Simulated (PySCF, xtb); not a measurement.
di-tert-butyl telluride (C8H18Te), SMILES C(C)(C)([Te]C(C)(C)C)C.

xtb 6.7.1 with GFN2-xTB at its own geometry gives an orbital gap of 4.29 eV and a dipole moment of 1.48 D.

Geometry: B3LYP-D3(BJ)/def2-SVP. The def2 effective core potentials stand for the cores of Te; spin–orbit coupling is left out.

Task: What does M06-2X/def2-SVP (PySCF) give? (An estimate is asked for; the answer gives what the named calculation found.)

Result: gap 7.23 eV (levels -6.56 and 0.67 eV), dipole 1.47 D.
